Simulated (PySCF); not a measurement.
These are ωB97X-D3(BJ)/def2-TZVP // B3LYP-D3(BJ)/def2-TZVP (PySCF) values and carry that method's errors. Gas-phase values, no solvent. One relaxed conformer stands for a flexible species; it need not be the lowest. Delta-SCF ions had no search for a lower state. Excitations are Tamm–Dancoff values on a coarser integration grid. The basis has no diffuse functions, so Rydberg states are missing or too high.

Reference species (SMILES): `O[Si](=O)[SiH2][SiH3]` (Si–Si–O–H torsion -178°, O–Si–Si–Si torsion -108°) (neutral, multiplicity 1).

| Quantity | Result |
|---|---|
| T1 excitation (TDA) | 4.61 eV |
| vertical ionisation energy (Delta-SCF) | 10.03 eV |
| HOMO | -10.30 eV |

Changed species: `O=[Si]([SiH3])[SiH2]O` (Si–Si–Si–O torsion 1°, Si–Si–O–H torsion -179°).

Give the shifts of the T1 excitation (TDA), vertical ionisation energy (Delta-SCF) and HOMO.

the T1 excitation (TDA) falls by 1.86 eV, to 2.75 eV; the vertical ionisation energy (Delta-SCF) decreases by 0.89 eV, to 9.14 eV; the HOMO rises by 0.90 eV, to -9.40 eV.
